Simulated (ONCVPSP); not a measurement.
**PBE ONCV dataset for chromium, scalar-relativistic all-electron reference.**

ONCVPSP 4.0.1 input, shortened (lines: element, Z, core and valence counts, functional; n l f; lmax; l rc ep ncon nbas qcut; lloc lpopt rc5 dvloc0; l nproj debl; icmod fcfact rcfact), PBE, scalar-relativistic:

```
  Cr 24.00    5    2        4      upf
    1    0    2.00
    2    0    2.00
    2    1    6.00
    3    0    2.00
    3    1    6.00
    3    2    5.00
    4    0    1.00
    2
    0    3.05    0.00    4    7    1.90
    1    2.50    0.43    3    6    3.40
    2    1.45    0.00    4    9   12.90
    4    5    1.15    3.00
    0    2    1.50
    1    2    3.30
    2    2    0.85
    3    2.50    1.10
```

All-electron outer shells of the reference configuration (PBE, scalar-relativistic, ld1.x):

```json
{"shell": "3p", "level (eV)": "-45.44", "outermost node (bohr)": "0.33", "outermost maximum (bohr)": "0.80"}
{"shell": "4s", "level (eV)": "-4.01", "outermost node (bohr)": "1.12", "outermost maximum (bohr)": "2.74"}
{"shell": "3d", "level (eV)": "-2.91", "outermost node (bohr)": "–", "outermost maximum (bohr)": "0.84"}
```

(1) Estimate the cutoffs (Ha) at which the residual kinetic energy of the hardest occupied pseudo-wave falls to 1 and 0.1 mHa per electron.

(2) What does a ghost test show?

(3) Which valence shell sets the plane-wave cutoff?

## Answers

(1) 52 Ha and 61 Ha.

(2) No bound ghost flagged; GHOST(+) flagged for s at 9.9 eV, p at 119.1 eV.

(3) 3d: 52 Ha for 1 mHa per electron, against 5 Ha for 4s.

Its largest configuration-test error is +33 meV (3d4 4s0). 1 of 4 tests not solved or not reliable.

Run time: the ONCVPSP run behind this took 3.5 s of wall time on one thread (processor not recorded).
